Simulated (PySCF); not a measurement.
In(NCMe)Cl3, C2H3Cl3InN.
Structure used (PBE0-D3(BJ)/def2-SVP), in Å, numbered top down from 1:
```
atom  x, y, z in Å
In1    0.1910    0.0422   -2.5450
N2     0.0844    0.0138   -0.2303
C3    -0.0131   -0.0161    0.9166
C4    -0.1423   -0.0561    2.3550
H5    -1.2059   -0.1194    2.6262
H6     0.2893    0.8561    2.7909
H7     0.3857   -0.9359    2.7493
Cl8    2.5163    0.0649   -2.8235
Cl9   -0.9995    2.0212   -2.9133
Cl10  -0.9812   -1.9474   -2.9214
```

Theory: PBE0-D3(BJ)/def2-SVP geometry optimisation, gas phase, def2 core potentials past Kr in PySCF 2.14.0.

**Question.** Which atoms are bound to In1, and at what distances?

**Answer.** 4 atoms: N2 2.317 Å, Cl9 2.339 Å, Cl10 2.340 Å, Cl8 2.342 Å. The nearest atom not counted as bound is C3, at 3.47 Å.

**Question.** List the angles at In1.

**Answer.** 
```json
{"angle": "Cl8–In1–Cl10", "degrees": "119.1", "distance of the outer atoms (Å)": "4.04"}
{"angle": "Cl8–In1–Cl9", "degrees": "118.6", "distance of the outer atoms (Å)": "4.02"}
{"angle": "Cl9–In1–Cl10", "degrees": "116.1", "distance of the outer atoms (Å)": "3.97"}
{"angle": "N2–In1–Cl8", "degrees": "99.5", "distance of the outer atoms (Å)": "3.56"}
{"angle": "N2–In1–Cl9", "degrees": "98.3", "distance of the outer atoms (Å)": "3.52"}
{"angle": "N2–In1–Cl10", "degrees": "97.3", "distance of the outer atoms (Å)": "3.50"}
```

**Question.** What is the shape at In1?

**Answer.** Distorted tetrahedral: angles from 97.3° to 119.1°; τ4 = (360° − α − β)/141° = 0.87 with α and β the two widest (0 for a square, 1 for a tetrahedron).

**Question.** What are the other bond lengths?

**Answer.** N2–C3 1.151 Å; C3–C4 1.445 Å; C4–H5, C4–H6, C4–H7 1.099 Å.

**Question.** Give some angles away from the centre.

**Answer.** In1–N2–C3 177.6°, N2–C3–C4 179.7°.

Point group: near C3v, missed by 0.17 Å at most; the miss may be what the optimiser left on a soft mode. Charge 0, singlet. PBE0-D3(BJ)/def2-SVP frequencies: not computed here.

Timing: the PBE0-D3(BJ)/def2-SVP geometry optimisation behind this (10 atoms in its input) took 2.3 min on one thread of Arm Neoverse V1, with a peak memory of 0.53 GiB. The host was shared, so the time is rough.
